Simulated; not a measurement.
The same ligand exchange along the group B, Al, Ga, In.

Gas-phase electronic energies from the program, PBE0-D4/def2-TZVP geometries. CCSD(T)/CBS adds triple-zeta CCSD(T) − MP2 to the extrapolated MP2 energy (def2 sets, frozen cores). This one scheme is used for every species. DFT in def2-TZVPP. def2 core potentials past Kr. For Ga, In, Se outer-core shells are correlated without core-valence functions, which leaves a few kJ/mol of doubt a bond. Scalar relativity is left out up to krypton. One conformer a species, not always the lowest.

```json
{"reaction": "`CSB(F)F` + H₂Se → `FB(F)[SeH]` + CH₃SH", "HF/CBS(def2) (kcal/mol)": "2.8", "CCSD(T)/def2-SVP (kcal/mol)": "4.7", "ωB97X-V (kcal/mol)": "3.4", "MP2/CBS(def2) (kcal/mol)": "2.5", "CCSD(T)/CBS(def2) (kcal/mol)": "2.7"}
{"reaction": "`C[S][Al]([F])[F]` + H₂Se → `[F][Al]([F])[SeH]` + CH₃SH", "HF/CBS(def2) (kcal/mol)": "-4.3", "CCSD(T)/def2-SVP (kcal/mol)": "-2.5", "ωB97X-V (kcal/mol)": "-3.0", "MP2/CBS(def2) (kcal/mol)": "-3.7", "CCSD(T)/CBS(def2) (kcal/mol)": "-3.4"}
{"reaction": "`C[S][Ga]([F])[F]` + H₂Se → `[F][Ga]([F])[SeH]` + CH₃SH", "HF/CBS(def2) (kcal/mol)": "-5.5", "CCSD(T)/def2-SVP (kcal/mol)": "-3.5", "ωB97X-V (kcal/mol)": "-4.0", "MP2/CBS(def2) (kcal/mol)": "-4.1", "CCSD(T)/CBS(def2) (kcal/mol)": "-3.9"}
{"reaction": "`C[S][In]([F])[F]` + H₂Se → `[F][In]([F])[SeH]` + CH₃SH", "HF/CBS(def2) (kcal/mol)": "-8.5", "CCSD(T)/def2-SVP (kcal/mol)": "-6.4", "ωB97X-V (kcal/mol)": "-6.5", "MP2/CBS(def2) (kcal/mol)": "-6.6", "CCSD(T)/CBS(def2) (kcal/mol)": "-6.5"}
```

Largest T1 diagnostic: 0.016, for `C[S][In]([F])[F]`.

Wall-clock times of runs on species here (3 to 8 atoms): PBE0-D4/def2-TZVPP single point (10 runs), 0.35 to 7.5 s each on 2 to 4 threads; PBE0-D4/def2-TZVP vibrational analysis (10 runs), 4.5 s to 4.4 min each on 2 to 4 threads, plus one NVIDIA H100 GPU for one of the runs. They ran on various AMD EPYC, Arm Neoverse and Intel Xeon processors (where recorded). Some hosts and some GPUs were shared, so the times are rough. The program was a development build.
